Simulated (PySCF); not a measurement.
C₆H₈F (doublet state).
Structure used (GFN2-xTB), in Å, numbered top down from 1:
```
atom  x, y, z in Å
C1     2.1428    0.1987   -0.1281
C2     0.8380    0.1328    0.0615
C3    -0.1889    1.0148   -0.6033
C4    -1.4999    0.2234   -0.5555
C5    -1.2914   -0.6888    0.5975
F6    -2.1475   -1.7246    0.7849
C7     0.1376   -0.8508    0.9640
H8     2.8257   -0.4590    0.3818
H9     2.5817    0.9180   -0.7981
H10   -0.2880    1.9385   -0.0273
H11    0.1021    1.2832   -1.6177
H12   -1.6523   -0.3494   -1.4818
H13   -2.3778    0.8632   -0.4323
H14    0.3251   -0.6127    2.0193
H15    0.4885   -1.8793    0.8133
```

The hyperfine couplings belong to this conformer and change with its torsions.

Identity: `C=C1CC[C](F)C1` [radical].

Level of theory: PySCF 2.14.0, UKS B3LYP, pcH-1 on C F H, non-relativistic, mean-field spin-orbit, GIAO. Isolated species at its GFN2-xTB geometry (one conformer only). The geometry wasn't refined by DFT: couplings that depend on bond lengths, twists or pyramidal angles can differ widely from those at the functional's own minimum. Stability of the SCF solution: not tested.

Problem. What is the g tensor, term by term?

Solution. 
```tsv
Δg (ppm)	1	2	3
relativistic mass correction	-189	-189	-189
gauge correction	12	19	28
orbital Zeeman/spin–orbit	-102	1973	2409
total	-279	1803	2248
```

So g = 2.00204, 2.00412, 2.00457 and g_iso = 2.00358; the tensor is rhombic: the two nearest values differ by 18 % of g3 − g1. Axes: g2 points within 5° of the C5–F6 bond.

Problem. At 9.405 GHz, how far is the centre of the isotropic spectrum from where a free electron (g = 2.002319) resonates?

Solution. B = hν/(g μB) with μB/h = 13.99624 MHz/mT gives 335.59 mT for the free electron and 335.38 mT at g_iso, 0.21 mT lower.

Problem. What effective moment and Curie constant follow for a powder?

Solution. With the mean of g² = 4.0143 and S(S+1) = 0.75: μ_eff = √(⟨g²⟩S(S+1)) = 1.735 μB and χT = 0.12505·⟨g²⟩·S(S+1) = 0.376 cm³ K/mol (cgs; spin-Hamiltonian part alone).

Problem. Average each term over the three axes. Which is largest in size?

Solution. The orbital-Zeeman/spin–orbit term 1427, the mass correction -189 and the gauge correction 20 ppm, for a total of 1257 ppm. The orbital-Zeeman/spin–orbit term is the largest in size. The mass correction is the same along every axis, so the anisotropy comes from the other two: their spans along these axes are 16 (gauge) and 2511 ppm (orbital Zeeman/spin–orbit).

Problem. In a frozen sample, at which fields do the three g values resonate at 9.5, 34, 94 and 263 GHz (hyperfine left aside), and which band first spreads them over more than twice a line width of 0.5 mT?

Solution. 
| band | GHz | B(g3) mT | B(g2) mT | B(g1) mT | spread mT |
| --- | --- | --- | --- | --- | --- |
| X | 9.5 | 338.60 | 338.68 | 339.03 | 0.43 |
| Q | 34.0 | 1211.84 | 1212.11 | 1213.37 | 1.53 |
| W | 94.0 | 3350.39 | 3351.14 | 3354.62 | 4.23 |
| J | 263.0 | 9373.97 | 9376.05 | 9385.80 | 11.83 |

The spread grows in proportion to the frequency. Q band is the first where it exceeds 1.0 mT.

The Mulliken spin populations are largest on C5 (+0.88), C4 (-0.07), C7 (-0.07) and H12 (+0.06). No atom but C5 exceeds +0.15. The angles at C5 add up to 351.7°, so it is slightly pyramidal.

The HOMO–LUMO gaps are 5.06 eV among the α and 5.71 eV among the β orbitals.

Run time: the PySCF run behind this (15 atoms in its input) took 95 s of wall time on one thread of AMD EPYC, with a peak memory of 0.97 GiB. The host was shared, so the time is rough.
